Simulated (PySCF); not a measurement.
Dipole moment of molecules with a metal or metalloid centre, at PBE and at CAM-B3LYP.

Values in D, from PySCF. Where two bases are given, the first is that of PBE. CAM-B3LYP is a level with its own limits.

```csv
system,basis,PBE,CAM-B3LYP,PBE − CAM-B3LYP
Ge(H)2(Et)(OMe) singlet,def2-TZVP,0.67,0.74,-0.07
Se(F)(OH) singlet,def2-TZVP,2.07,2.26,-0.18
In(OH)(OMe)(NH2) singlet,def2-TZVP,2.31,2.46,-0.15
In(OH)2(OEt) singlet,def2-TZVP,0.37,0.35,0.02
Si(OH)2(SeH)2 singlet,def2-TZVP,1.52,1.58,-0.06
Si(H)(F)(OH)(NH2) singlet,def2-TZVP,0.90,0.86,0.04
Si(Vi)(OH)(NH2)2 singlet,def2-TZVP,1.11,1.14,-0.03
B(Me)3(HOMe) singlet,def2-SVP,3.85,3.98,-0.13
Al(Cl)(NH2)2 singlet,def2-TZVP,2.51,2.55,-0.04
In(Cl)(Br)(NH2) singlet,def2-TZVP,2.86,2.87,-0.01
Te(H)(SMe) singlet,def2-TZVP,1.47,1.50,-0.03
Si(CCH)(F)(H)2 singlet,def2-TZVP,1.64,1.76,-0.12
B(Me)(OH)(OSiMe3) singlet,def2-SVP,1.24,1.42,-0.18
Sn(Me)(SMe)3 singlet,def2-SVP,0.85,0.89,-0.04
OB(O)/C=[CH]/[Al]([OH])[OH] singlet,def2-TZVP,3.11,3.18,-0.07
Si(Et)(OH)3 singlet,def2-TZVP,1.34,1.45,-0.11
Be(Br)(SiH3) singlet,def2-TZVP,0.02,0.11,-0.08
Si(Cl)2(H)(nBu) singlet,def2-SVP,1.84,1.87,-0.03
B(H)(OMe)(tBu) singlet,def2-SVP,1.69,1.76,-0.07
Sn(H)2(NH2)2 singlet,def2-TZVP,1.42,1.52,-0.10
Ga(H)(Vi)(OEt) singlet,def2-TZVP,1.28,1.31,-0.02
Cd(H)(OSiH3) singlet,def2-TZVP,2.46,2.45,0.01
Te(SH)(SMe) singlet,def2-TZVP,0.81,0.78,0.02
C[Si](C)([O][GeH3])OB(O)O singlet,def2-SVP,2.33,2.55,-0.23
```

The mean difference from CAM-B3LYP is -0.07 D (median -0.06) and the mean absolute one 0.08 D (median 0.06); PBE lies above in 4 and below in 20 of 24 cases. It is closest for Cd(H)(OSiH3) singlet (0.01), In(Cl)(Br)(NH2) singlet (-0.01), In(OH)2(OEt) singlet (0.02) and furthest off for C[Si](C)([O][GeH3])OB(O)O singlet (-0.23), Se(F)(OH) singlet (-0.18), B(Me)(OH)(OSiMe3) singlet (-0.18).
